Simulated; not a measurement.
Species: S6+. Configuration: [Ne] (the NIST ground configuration). Calculated with a radial shooting solver on a logarithmic mesh with Libxc functionals: non-relativistic Kohn-Sham, PBE, spin-polarised, spherical densities, point nucleus.

Unscreened Slater integrals over Kohn-Sham orbitals (eV). They are taken over the spin-up orbitals. Empty in this configuration: 3s.

F0(2p,2p): 57.165
F2(2p,2p): 26.540
F0(2p,2s): 53.905
G1(2p,2s): 31.903
F0(2p,1s): 79.726
G1(2p,1s): 11.604
F0(2p,3s): 23.772
G1(2p,3s): 2.2249
F0(2s,2s): 51.748
F0(2s,1s): 72.948
G0(2s,1s): 6.0959
F0(2s,3s): 23.481
G0(2s,3s): 1.7630
F0(1s,1s): 263.17
F0(1s,3s): 26.621
G0(1s,3s): 0.96893
F0(3s,3s): 18.080

Time and hardware: the run behind this took 1.1 s of wall time on one thread (processor not recorded).
